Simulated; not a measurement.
Total energies of closo-1,2-C2B6 (C2H8B6) from the program at LC-ωPBE/def2-TZVP, gas phase (1 Eh = 27.2114 eV = 2625.5 kJ/mol). The reference geometry is relaxed at PBE-D4/def2-SVP.

```xyz
16

C     0.911    1.018   -0.216
C     0.700   -0.031   -1.193
B    -0.334   -1.010    1.156
B    -1.501   -0.115    0.449
B     1.134   -0.585    0.382
B    -0.721    0.838   -0.742
B    -0.034    0.781    1.044
B    -0.404   -1.049   -0.661
H     1.628    1.834   -0.364
H     1.241   -0.076   -2.145
H    -0.391   -1.826    2.044
H    -2.690   -0.062    0.650
H     2.263   -0.972    0.552
H    -1.156    1.650   -1.520
H     0.037    1.585    1.943
H    -0.683   -1.980   -1.379
```

```json
{"state": "charge 0 singlet", "geometry": "reference", "energy (Eh)": "-230.05051"}
{"state": "charge 1 doublet", "geometry": "reference", "energy (Eh)": "-229.69923"}
{"state": "free C atom (triplet)", "geometry": "–", "energy (Eh)": "-37.82224"}
{"state": "free B atom (doublet)", "geometry": "–", "energy (Eh)": "-24.62754"}
{"state": "free H atom (doublet)", "geometry": "–", "energy (Eh)": "-0.50601"}
```

LC-ωPBE has ω = 0.4 bohr⁻¹.

**Question.** Work out the vertical ionisation energy to the doublet.

**Answer.** E(charge 1 doublet) − E(charge 0 singlet) = -229.69923 − (-230.05051) = 0.35128 Eh = 9.56 eV. For comparison, −ε of the highest occupied level is 10.11 eV at this level, 0.55 eV more.

**Question.** What is the binding energy per atom against free atoms?

**Answer.** Atoms: 2 × (-37.82224) + 6 × (-24.62754) + 8 × (-0.50601) = -227.45780 Eh. Binding: -227.45780 − (-230.05051) = 2.59271 Eh = 70.55 eV, or 4.41 eV for each of 16 atoms (no zero-point energy, no counterpoise term).

Timing: of two timed runs behind this (LC-wPBE/def2-TZVP single point; inputs of 16 atoms), the shorter needed 17 s of wall time and the longer 38 s, on 4 threads of Intel Xeon at 2.5 GHz. Launch command: `dft run in.yaml --threads 4 --pin off --events-out ev --progress --plain --max-ram 4787MiB`. The hosts were shared, so the times are rough. The program was a development build.
